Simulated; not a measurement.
Pu61+, configuration [Ar] 3d10 4s2 4p3. Method: non-relativistic Kohn-Sham, PBE, spin-polarised, spherical densities, point nucleus; open shells are filled with parallel spins first (spin-orbit coupling, left out, can overturn this in heavy ions); relativity is left out, which matters for an element this heavy; computed with a radial shooting solver on a logarithmic mesh with Libxc functionals.

Unscreened Slater integrals over Kohn-Sham orbitals (eV). They are taken over the spin-up orbitals.

integral    value
F0(4p,4p)  79.377
F2(4p,4p)  41.254
F0(4p,4s)  78.593
G1(4p,4s)  52.412
F0(4p,3d)  100.62
F2(4p,3d)  29.262
G1(4p,3d)  9.4205
G3(4p,3d)  9.5692
F0(4p,3p)  98.012
F2(4p,3p)  32.080
G0(4p,3p)  8.5484
G2(4p,3p)  10.372
F0(4s,4s)  77.903
F0(4s,3d)  98.563
G2(4s,3d)  8.8266
F0(4s,3p)  96.127
G1(4s,3p)  10.009
F0(3d,3d)  184.21
F2(3d,3d)  95.333
F4(3d,3d)  61.690
F0(3d,3p)  167.72
F2(3d,3p)  80.012
G1(3d,3p)  82.634
G3(3d,3p)  55.956
F0(3p,3p)  158.06
F2(3p,3p)  79.720

Derived for the open shells (J is the average intra-shell exchange parameter used in DFT+U). 4p: J = F2/5 = 8.251 eV.

Timing: the run behind this needed 0.15 s of wall time on one thread (processor not recorded).
